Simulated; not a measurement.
The gradient vanishes at this geometry of [SH2]+.

```xyz
3

S      0.4937     0.0000     0.0000
H     -0.4406     0.0000     0.9902
H     -0.4406     0.0000    -0.9902
```
Charge +1, spin multiplicity 2.

**Question.** Minimum or saddle, according to frozen-core CCSD(T)/def2-TZVP, unrestricted?

**Answer.** Minimum. Vibrational wavenumbers (cm⁻¹): 1200, 2593, 2599. At this point <S²> of the reference = 0.77.
